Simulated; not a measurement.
Reactions of AlClH$_{7}$NSi$_{2}$ (`[NH2][AlH][SiH2][SiH2]Cl`).

Calculated with an electronic-structure code (gas phase, PBE0-D4/def2-TZVP geometries, no zero-point term in ΔE). CCSD(T)/CBS is the MP2 limit (def2-TZVPP, def2-QZVPP) plus CCSD(T) − MP2 in def2-TZVPP, frozen cores. This one scheme is used for every species. DFT in def2-TZVPP. For Ge outer-core shells are correlated without core-valence functions, which leaves a few kJ/mol of doubt a bond. Scalar relativity is left out up to krypton. Each species was taken in one conformer, which may not be the lowest. Close contacts that the SMILES don't draw, and that count in the energies: O···B 1.68 Å in `BCO`.

```json
{"reaction": "`[NH2][AlH][SiH2][SiH2]Cl` + `C[SiH](S)Cl` → `C[SiH](Cl)S[SiH2]Cl` + `[NH2][AlH][SiH3]`", "CCSD(T)/CBS(def2) (kJ/mol)": "-55"}
{"reaction": "`[NH2][AlH][SiH2][SiH2]Cl` + `C=C[NH][GeH3]` → `C=C[N]([GeH3])[SiH2]Cl` + `[NH2][AlH][SiH3]`", "CCSD(T)/CBS(def2) (kJ/mol)": "-61"}
{"reaction": "`[NH2][AlH][SiH2][SiH2]Cl` + `BCO` → `[NH2][AlH][SiH2]O` + `BC[SiH2]Cl`", "CCSD(T)/CBS(def2) (kJ/mol)": "?"}
{"reaction": "`[NH2][AlH][SiH2][SiH2]Cl` + `C=CN[SiH3]` → `C=CN([SiH3])[SiH2]Cl` + `[NH2][AlH][SiH3]`", "CCSD(T)/CBS(def2) (kJ/mol)": "-42"}
{"reaction": "`[NH2][AlH][SiH2][SiH2]Cl` + `O[SiH2][SiH]([SiH3])Cl` → `O[SiH2][SiH2][SiH2]Cl` + `[NH2][AlH][SiH]([SiH3])Cl`", "CCSD(T)/CBS(def2) (kJ/mol)": "?"}
{"reaction": "`[NH2][AlH][SiH2][SiH2]Cl` + `C[S][ZnH]` → `CS[SiH2][AlH][NH2]` + `Cl[SiH2][ZnH]`", "CCSD(T)/CBS(def2) (kJ/mol)": "?"}
{"reaction": "`[NH2][AlH][SiH2][SiH2]Cl` + `S[SiH](Cl)Cl` → `Cl[SiH2]S[SiH](Cl)Cl` + `[NH2][AlH][SiH3]`", "CCSD(T)/CBS(def2) (kJ/mol)": "-51"}
{"reaction": "`[NH2][AlH][SiH2][SiH2]Cl` + CH₃OH → `C[O][AlH][NH2]` + `[SiH3][SiH2]Cl`", "CCSD(T)/CBS(def2) (kJ/mol)": "-109"}
{"reaction": "`[NH2][AlH][SiH2][SiH2]Cl` + `C[S][GeH2][Cl]` → `Cl[SiH2][GeH2][Cl]` + `CS[SiH2][AlH][NH2]`", "CCSD(T)/CBS(def2) (kJ/mol)": "4"}
{"reaction": "`[NH2][AlH][SiH2][SiH2]Cl` + `BN=C` → `C=N[BH][AlH][NH2]` + `[SiH3][SiH2]Cl`", "CCSD(T)/CBS(def2) (kJ/mol)": "37"}
```

Task: Fill in the missing values. (Estimate.)

Result: Computed: `[NH2][AlH][SiH2][SiH2]Cl` + `BCO` → `[NH2][AlH][SiH2]O` + `BC[SiH2]Cl`: -173.7 kJ/mol; `[NH2][AlH][SiH2][SiH2]Cl` + `O[SiH2][SiH]([SiH3])Cl` → `O[SiH2][SiH2][SiH2]Cl` + `[NH2][AlH][SiH]([SiH3])Cl`: +13.2 kJ/mol; `[NH2][AlH][SiH2][SiH2]Cl` + `C[S][ZnH]` → `CS[SiH2][AlH][NH2]` + `Cl[SiH2][ZnH]`: +32.7 kJ/mol.

Largest T1 diagnostic: 0.017, for `C=N[BH][AlH][NH2]`.

Wall-clock times of runs on species here (6 to 14 atoms): PBE0-D4/def2-TZVPP single point (26 runs), 1.2 to 9 s each on 2 to 4 threads, plus one NVIDIA H100 GPU for 4 of the runs; PBE0-D4/def2-TZVP relaxation (26 runs), 6 s to 2.3 min each on 2 to 4 threads, plus one NVIDIA H100 GPU for 5 of the runs; CCSD(T)/def2-QZVPP single point (3 runs), 30 to 87 s each on 2 threads, plus one NVIDIA H100 GPU for 2 of the runs; PBE0-D4/def2-TZVP vibrational analysis (17 runs), 29 s to 3 min each on 2 to 4 threads, plus one NVIDIA H100 GPU for one of the runs. They ran on various AMD EPYC, Arm Neoverse and Intel Xeon processors (where recorded). Some hosts and some GPUs were shared, so the times are rough. The program was a development build.
